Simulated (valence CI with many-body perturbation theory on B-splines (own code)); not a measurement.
Hyperfine factors and g values of Rn XXIII

Computed by valence CI with perturbative core correlation (CI+MBPT): four valence electrons over a frozen Dirac-Fock core [Kr] 4d10 4f14, a basis of 11 s, 11 p, 9 d, 7 f, 5 g, 2 h, 1 i functions for each j, with the one-electron correlation potential Σ1, the two-electron term Σ2, the three-electron term Σ3, Breit, model QED; selected CI, second order for the rest (own B-spline code, finite nucleus).

No measured spectrum was set against this ion. As an estimate, levels hold to about 250 cm⁻¹ or 0.2 % of their energy and the worst to 1 %, as in measured heavy ions of charge 2 to 7. The list stops below the first excitations out of the core.

A/g_I is the dipole constant over the nuclear g factor μ/I (μ in nuclear magnetons, uniformly magnetised nucleus), B/Q the quadrupole constant per barn. Both hold the static response of the core; the bare values leave it out. Large factors of s and p1/2 electrons are usually good to 5 to 10 %; those of open d and f shells near neutrality can be off by tens of per cent, and small factors of p3/2, d and f electrons come from cancelling terms and can be off by a factor of two or in sign, in half-filled shells by more. B is blank for J = 1/2, where it vanishes, and for nearly pure S terms. Energies count from the lowest level. Levels with J = 0 are left out.

Levels are named by their leading jj configuration (3d3/2^4 stands for four electrons in 3d with j = 3/2), which in mixed levels can hold well under half, so a name can repeat and another be missing.

| Level | E (cm⁻¹) | g | A/g_I (MHz) | A/g_I bare | B/Q (MHz/b) | B/Q bare |
| --- | --- | --- | --- | --- | --- | --- |
| (5s^2 5p1/2 5p3/2) J=1 | 322210 | 1.499 | -35000 | -34700 | 22000 | 20700 |
| (5s^2 5p1/2 5p3/2) J=2 | 340340 | 1.183 | 75000 | 71100 | 37100 | 34800 |
| (5s^2 5p3/2^2) J=2 | 676840 | 1.314 | 20700 | 18900 | 6830 | 6460 |
| (5s 5p1/2^2 5p3/2) J=2 | 752750 | 1.584 | 201000 | 191000 | 37700 | 35400 |

Time and hardware: the run behind this took 71 s of wall time on one thread of Intel Xeon 6975P-C (Granite Rapids). The host was shared with other jobs.
